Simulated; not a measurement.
The numbers below are computed, except where a source is named.
Lv, configuration [Rn] 5f14 6d10 7s2 7p4 (a chosen configuration; the ground configuration is not known).

Level of theory: Dirac Kohn-Sham, RPBE, spin-unpolarised, spherical densities, finite nucleus; open shells fill j = l - 1/2 first; Fermi nuclear charge, rms radius 6.12 fm (estimated from 0.836 A^(1/3) + 0.57 fm) (a radial shooting solver on a logarithmic mesh with Libxc functionals).

Energy parts (eV):
| part | energy |
|---|---|
| total | -1421547.66 |
| kinetic | 2120276.25 |
| electron-nucleus | -4020491.38 |
| Hartree | 499307.57 |
| exchange-correlation | -20640.11 |

Orbitals (lengths in bohr, moments of r in powers of bohr; r(90%) holds 90 % of the orbital's charge):
\begin{tabular}{lrrrrr}
orbital & occ. & eigenvalue (eV) & r(90%) & <r> & <1/r> \\ \hline
1s1/2 & 2 & -210985.1 & 0.0176 & 0.009154 & 204.4 \\
2s1/2 & 2 & -43650.12 & 0.0610 & 0.03748 & 55.60 \\
2p1/2 & 2 & -42719.86 & 0.0509 & 0.02864 & 57.02 \\
2p3/2 & 4 & -29402.09 & 0.0699 & 0.04281 & 30.00 \\
3s1/2 & 2 & -11799.86 & 0.149 & 0.1000 & 19.23 \\
3p1/2 & 2 & -11306.31 & 0.141 & 0.09192 & 19.46 \\
3p3/2 & 4 & -8065.848 & 0.176 & 0.1172 & 12.29 \\
3d3/2 & 4 & -7256.479 & 0.155 & 0.09964 & 12.19 \\
3d5/2 & 6 & -6730.027 & 0.164 & 0.1063 & 11.21 \\
4s1/2 & 2 & -3436.917 & 0.309 & 0.2148 & 8.117 \\
4p1/2 & 2 & -3186.095 & 0.305 & 0.2096 & 8.097 \\
4p3/2 & 4 & -2251.791 & 0.368 & 0.2552 & 5.672 \\
4d3/2 & 4 & -1854.707 & 0.363 & 0.2462 & 5.504 \\
4d5/2 & 6 & -1710.212 & 0.379 & 0.2579 & 5.154 \\
4f5/2 & 6 & -1190.667 & 0.360 & 0.2368 & 4.946 \\
4f7/2 & 8 & -1147.656 & 0.367 & 0.2423 & 4.816 \\
5s1/2 & 2 & -928.0607 & 0.595 & 0.4225 & 3.751 \\
5p1/2 & 2 & -812.4447 & 0.606 & 0.4272 & 3.667 \\
5p3/2 & 4 & -538.1462 & 0.728 & 0.5146 & 2.729 \\
5d3/2 & 4 & -367.9478 & 0.776 & 0.5396 & 2.531 \\
5d5/2 & 6 & -330.1780 & 0.811 & 0.5646 & 2.387 \\
6s1/2 & 2 & -187.0306 & 1.18 & 0.8447 & 1.701 \\
6p1/2 & 2 & -142.8580 & 1.26 & 0.8907 & 1.597 \\
5f5/2 & 6 & -126.9939 & 0.947 & 0.6346 & 2.045 \\
5f7/2 & 8 & -118.4693 & 0.969 & 0.6494 & 1.991 \\
6p3/2 & 4 & -80.2435 & 1.57 & 1.109 & 1.196 \\
6d3/2 & 4 & -27.9369 & 2.00 & 1.364 & 0.9572 \\
6d5/2 & 6 & -22.4045 & 2.15 & 1.459 & 0.8888 \\
7s1/2 & 2 & -20.0585 & 2.85 & 1.981 & 0.6613 \\
7p1/2 & 2 & -9.6744 & 3.49 & 2.365 & 0.5486 \\
7p3/2 & 2 & -3.4982 & 5.33 & 3.478 & 0.3643 \\
\end{tabular}

The highest occupied level is 7p3/2 at -3.498 eV. Summed over all electrons, <r^2> = 96.27 bohr^2, which gives a Langevin (diamagnetic) susceptibility term of -76.2 x 10^-6 cm^3/mol. The electron density at the nucleus is 5.057e+07 e/bohr^3.

Time and hardware: the run behind this took 0.23 s of wall time on one thread (processor not recorded).
